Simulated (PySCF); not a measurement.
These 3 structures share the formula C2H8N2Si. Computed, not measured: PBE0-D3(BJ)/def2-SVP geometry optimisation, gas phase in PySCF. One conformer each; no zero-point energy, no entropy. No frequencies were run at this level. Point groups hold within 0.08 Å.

Task: Rank from lowest to highest electronic energy at this level (kcal/mol).
A. `[CH2:1]=[CH:2][SiH:3]([NH2:4])[NH2:5]` with C1–C2–Si3–N4 -21°, C2–Si3–N4–H -46° and 170°, C2–Si3–N5–H -51° and 91°
B. `[CH2:1]1[CH2:2][NH:3][SiH2:4][NH:5]1` with N5–C1–C2–N3 -40°, C1–C2–N3–Si4 31°, C2–N3–Si4–N5 -12°, N3–Si4–N5–C1 -12°
C. `[CH3:1]/[CH:2]=[N:3]/[SiH2:4][NH2:5]` with C2–N3–Si4–N5 124°, N3–Si4–N5–H -73° and 66°

Result: A (0.0), B (1.0), C (6.8).

As drawn, the lowest has an Si–C bond and a C=C bond outside aromatic rings, which the highest lacks; the highest has a C=N bond, which the lowest lacks. Neighbours under 2.5 kcal/mol apart (C=C[SiH](N)N and C1CN[SiH2]N1) can change places with a better method, another conformer or zero-point energy.

```tsv
SMILES	E (Eh)	E rel (kcal/mol)	dipole (D)	point group	A, B, C (MHz)
C=C[SiH](N)N	-479.48528	0.0	0.52	C1	5676, 2893, 2288
C1CN[SiH2]N1	-479.48376	1.0	0.81	C2	6361, 4493, 2874
C/C=N/[SiH2]N	-479.47443	6.8	1.72	C1	13670, 1675, 1596
```

Task: As an exercise, what shares would exp(−E/RT) give at 1000 K from these electronic energies alone (no entropy, no degeneracies)?

Result: RT = 1.987 kcal/mol: C=C[SiH](N)N 60.5 %, C1CN[SiH2]N1 37.5 %, C/C=N/[SiH2]N 2.0 %.

Run times: 3 timed runs behind this (PBE0-D3(BJ)/def2-SVP geometry optimisation; inputs of 13 atoms) needed 21 to 39 s of wall time each, on one thread of Arm Neoverse V2 or Intel Xeon Platinum 8488C (where recorded). Some hosts were shared, so the times are rough.
